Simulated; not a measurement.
Reactions of C2H7AlO2 (`CC(O)[O][AlH2]`).

Program: an electronic-structure code. Geometries: PBE0-D4/def2-TZVP. ΔE: electronic, gas phase. CCSD(T)/CBS adds triple-zeta CCSD(T) − MP2 to the extrapolated MP2 energy (def2 sets, frozen cores). This one scheme is used for every species. Functionals use def2-TZVPP. One conformer a species, not always the lowest.

```json
{"reaction": "`CC(O)[O][AlH2]` + `O[SiH2][AlH2]` → `[AlH2][O][SiH2][AlH2]` + `CC(O)O`", "PBE-D4 (kcal/mol)": "-5.6", "B2PLYP (kcal/mol)": "-6.6", "MP2/CBS(def2) (kcal/mol)": "-6.3", "CCSD(T)/CBS(def2) (kcal/mol)": "-6.4"}
{"reaction": "`CC(O)[O][AlH2]` + `NC=O` → `CC(O)NC=O` + `[OH][AlH2]`", "PBE-D4 (kcal/mol)": "-0.3", "B2PLYP (kcal/mol)": "-0.6", "MP2/CBS(def2) (kcal/mol)": "-2.6", "CCSD(T)/CBS(def2) (kcal/mol)": "-1.7"}
{"reaction": "`CC(O)[O][AlH2]` + `[OH][AlH2]` → `[AlH2][O][AlH2]` + `CC(O)O`", "PBE-D4 (kcal/mol)": "-5.7", "B2PLYP (kcal/mol)": "-7.1", "MP2/CBS(def2) (kcal/mol)": "-6.6", "CCSD(T)/CBS(def2) (kcal/mol)": "-6.7"}
{"reaction": "`CC(O)[O][AlH2]` + `C#C[SiH3]` → `C#C[SiH2][AlH2]` + `CC(O)O`", "PBE-D4 (kcal/mol)": "27.0", "B2PLYP (kcal/mol)": "33.5", "MP2/CBS(def2) (kcal/mol)": "34.2", "CCSD(T)/CBS(def2) (kcal/mol)": "32.0"}
{"reaction": "`CC(O)[O][AlH2]` + `[SiH3]S` → `[AlH2][S][SiH3]` + `CC(O)O`", "PBE-D4 (kcal/mol)": "0.4", "B2PLYP (kcal/mol)": "3.2", "MP2/CBS(def2) (kcal/mol)": "1.2", "CCSD(T)/CBS(def2) (kcal/mol)": "1.6"}
```

Largest T1 diagnostic: 0.016, for `NC=O`.

Wall-clock times of runs on species here (5 to 13 atoms): PBE-D4/def2-TZVPP single point (12 runs), 0.35 to 5.5 s each; PBE0-D4/def2-TZVPP single point (12 runs), 0.3 to 6.5 s each; CCSD(T)/def2-TZVPP single point (12 runs), 1.8 s to 6.9 min each; PBE0-D4/def2-TZVP vibrational analysis (11 runs), 7 s to 4.1 min each. They ran on 2 to 4 threads of various AMD EPYC, Arm Neoverse and Intel Xeon processors (where recorded). Some hosts were shared, and the program was a development build.
